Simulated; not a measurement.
Values are calculated unless marked as measured or tabulated.
Es3+, configuration [Rn] 5f9 6d0.5 7p0.5 (fractional occupations, a model configuration).

Level of theory: scalar-relativistic Kohn-Sham, PBE, spin-polarised, spherical densities, finite nucleus; open shells are filled with parallel spins first (spin-orbit coupling, left out, can overturn this in heavy ions); Fermi nuclear charge, rms radius 5.85 fm (estimated from 0.836 A^(1/3) + 0.57 fm) (a radial shooting solver on a logarithmic mesh with Libxc functionals).

Energy parts (Ry):
total: -67584.8712
kinetic: 82129.8784
electron-nucleus: -173271.4910
Hartree: 24634.3244
exchange-correlation: -1077.5830

Orbitals (lengths in bohr, moments of r in powers of bohr; r(max) is where P^2 peaks):
| orbital | occ. | eigenvalue (Ry) | <r^4> | r(max) | <r> |
|---|---|---|---|---|---|
| 1s up | 1 | -10218.14 | 1.312e-07 | 0.007065 | 0.01220 |
| 1s down | 1 | -10218.14 | 1.312e-07 | 0.007065 | 0.01220 |
| 2s up | 1 | -1968.742 | 0.00001729 | 0.04297 | 0.05115 |
| 2s down | 1 | -1968.740 | 0.00001729 | 0.04297 | 0.05115 |
| 2p up | 3 | -1590.592 | 0.00001707 | 0.03757 | 0.04873 |
| 2p down | 3 | -1590.589 | 0.00001707 | 0.03757 | 0.04873 |
| 3s up | 1 | -510.6251 | 0.0006077 | 0.1223 | 0.1322 |
| 3s down | 1 | -510.5703 | 0.0006077 | 0.1223 | 0.1322 |
| 3p up | 3 | -407.3919 | 0.0007703 | 0.1269 | 0.1382 |
| 3p down | 3 | -407.3336 | 0.0007702 | 0.1269 | 0.1382 |
| 3d up | 5 | -327.6330 | 0.0006016 | 0.1042 | 0.1262 |
| 3d down | 5 | -327.5866 | 0.0006014 | 0.1042 | 0.1262 |
| 4s up | 1 | -137.5191 | 0.01182 | 0.2713 | 0.2841 |
| 4s down | 1 | -137.4840 | 0.01183 | 0.2713 | 0.2841 |
| 4p up | 3 | -103.8884 | 0.01709 | 0.2936 | 0.3093 |
| 4p down | 3 | -103.8595 | 0.01708 | 0.2936 | 0.3093 |
| 4d up | 5 | -73.51213 | 0.02104 | 0.2960 | 0.3197 |
| 4d down | 5 | -73.47948 | 0.02101 | 0.2961 | 0.3197 |
| 4f up | 7 | -42.60853 | 0.02164 | 0.2535 | 0.3100 |
| 4f down | 7 | -42.55611 | 0.02158 | 0.2536 | 0.3099 |
| 5s up | 1 | -33.65425 | 0.1944 | 0.5534 | 0.5781 |
| 5s down | 1 | -33.48823 | 0.1930 | 0.5527 | 0.5771 |
| 5p up | 3 | -22.91386 | 0.3275 | 0.6189 | 0.6545 |
| 5p down | 3 | -22.70306 | 0.3252 | 0.6179 | 0.6532 |
| 5d up | 5 | -12.55692 | 0.6235 | 0.6902 | 0.7548 |
| 5d down | 5 | -12.31343 | 0.6216 | 0.6886 | 0.7535 |
| 6s up | 1 | -6.89794 | 4.253 | 1.150 | 1.246 |
| 6s down | 1 | -6.68130 | 4.371 | 1.153 | 1.253 |
| 6p up | 3 | -4.25251 | 10.14 | 1.379 | 1.534 |
| 6p down | 3 | -4.08560 | 10.58 | 1.388 | 1.549 |
| 5f up | 7 | -3.06820 | 3.302 | 0.8348 | 1.051 |
| 5f down | 2 | -2.82605 | 3.584 | 0.8336 | 1.064 |
| 6d up | 0.5 | -1.98249 | 47.61 | 1.872 | 2.204 |
| 6d down | 0 | -1.87392 | 49.64 | 1.895 | 2.233 |
| 7p up | 0.5 | -1.40165 | 294.4 | 3.349 | 3.618 |

The highest occupied level is 7p up at -19.070 eV. The configuration is held as typed, so some empty levels lie below it. Summed over all electrons, <r^2> = 55.44 bohr^2, which gives a Langevin (diamagnetic) susceptibility term of -43.9 x 10^-6 cm^3/mol. The electron density at the nucleus is 1.256e+07 e/bohr^3 (large components only). The density falls to 0.001 e/bohr^3 at r = 4.00 bohr. Spin moment in Bohr magnetons: 6.

The run behind this needed 0.28 s on one thread (processor not recorded).
